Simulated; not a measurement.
Zn8+, 22 electrons, occupied as [Ne] 3s2 3p(1/2: 2, 3/2: 3) 3d(3/2: 4, 5/2: 1) (not the ground configuration). All-electron calculation, Dirac Kohn-Sham, PBE, spin-unpolarised, spherical densities, finite nucleus; Fermi nuclear charge, rms radius 3.9283 fm. Program: a radial shooting solver on a logarithmic mesh with Libxc functionals.

Normalised radial functions P(r) = r R(r) (large component), r in bohr:

r,3s1/2,3p1/2,3d5/2
0.002645,0.1080,0.0035,0.0000
0.003336,0.1325,0.0051,0.0000
0.004207,0.1617,0.0076,0.0000
0.005263,0.1946,0.0111,0.0001
0.006637,0.2335,0.0165,0.0001
0.00837,0.2768,0.0247,0.0002
0.01047,0.3213,0.0362,0.0004
0.01321,0.3673,0.0538,0.0008
0.01665,0.4083,0.0794,0.0016
0.02083,0.4360,0.1145,0.0029
0.02628,0.4420,0.1650,0.0056
0.03314,0.4119,0.2332,0.0105
0.04146,0.3349,0.3180,0.0190
0.05228,0.1941,0.4243,0.0344
0.06593,-0.0118,0.5422,0.0610
0.08249,-0.2581,0.6505,0.1032
0.104,-0.5212,0.7268,0.1723
0.1312,-0.7198,0.7233,0.2764
0.1641,-0.7630,0.5985,0.4169
0.207,-0.5749,0.3111,0.6040
0.261,-0.1324,-0.1277,0.8200
0.3266,0.4528,-0.6248,1.0256
0.4118,1.0355,-1.0840,1.1885
0.5194,1.3758,-1.3380,1.2459
0.6498,1.3573,-1.3065,1.1665
0.8195,1.0369,-1.0257,0.9530
1.033,0.6073,-0.6376,0.6625
1.293,0.2735,-0.3133,0.3875
1.63,0.0847,-0.1098,0.1747
2.056,0.0170,-0.0258,0.0572

3s1/2: eigenvalue -309.62 eV, 2 radial nodes at r = 0.0652, 0.276 bohr, <r> = 0.642 bohr, 90 % of the charge inside 0.948 bohr. 3p1/2: eigenvalue -264.76 eV, 1 radial node at r = 0.246 bohr, <r> = 0.647 bohr, 90 % of the charge inside 0.976 bohr. 3d5/2: eigenvalue -185.50 eV, 0 radial nodes, <r> = 0.651 bohr, 90 % of the charge inside 1.04 bohr.

Time and hardware: the calculation behind this took 0.25 s on one thread (processor not recorded).
